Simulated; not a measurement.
Values are calculated unless marked as measured or tabulated.
Q: Coulomb parameter of the 4f shell of the samarium ion Sm2+ in the model configuration [Xe] 4f4.5 6s1.5, as a second difference U = [E(n + 0.5) + E(n - 0.5) - 2 E(n)] / (0.5)^2 with all orbitals relaxed. "Bare": the charge of the atom changes with n. "Screened": the 6s shell takes up the change at fixed total charge, which measures U(4f,4f) + U(6s,6s) - 2 U(4f,6s). Code: a radial shooting solver on a logarithmic mesh with Libxc functionals. Model: scalar-relativistic Kohn-Sham, PBE, spin-unpolarised, spherical densities, finite nucleus; Fermi nuclear charge, rms radius 5.0819 fm. Estimate both.

A: U(bare) = 17.946 eV, U(screened by 6s) = 7.910 eV, against the Slater integral F0(4f,4f) = 28.675 eV with frozen orbitals.

Time and hardware: 5 timed runs behind this took 0.14 s of wall time each, on one thread (processor not recorded).
